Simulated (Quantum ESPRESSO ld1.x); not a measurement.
The numbers below are computed, except where a source is named.
Question: The aim is the actinium ion Ac+ in [Rn] 7s2. What will ld1.x (Quantum ESPRESSO 7.5) do with this input?

```
 &input
    zed=89.0,
    iswitch=1,
    rel=0,
    dft='BLYP',
    config='[Pd] 7s2',
    prefix='ld1',
    max_out_wfc=37,
    file_charge='ld1.rho',
 /
```

Answer: Refused. The program stops in el_config with "wrong core: Pd": the cores known are He, Ne, Ar, Kr, Xe, Hg and Rn.

Output (excerpt):

```
     Program LD1 v.7.5 starts

 %%%%%%%%%%%%%%%%%%%%%%%%%%%%%%%%%%%%%%%%%%%%%%%%%%%%%%%%%%%%%%%%%%%%%%%%%%%%%%
     Error in routine el_config (1):
     wrong core: Pd
 %%%%%%%%%%%%%%%%%%%%%%%%%%%%%%%%%%%%%%%%%%%%%%%%%%%%%%%%%%%%%%%%%%%%%%%%%%%%%%

     stopping ...
```

Run on one thread of a shared host, so times are rough (Intel(R) Xeon(R) Processor @ 2.60GHz): 0.5 s of CPU time, 0.55 s wall, peak memory 26 MiB.
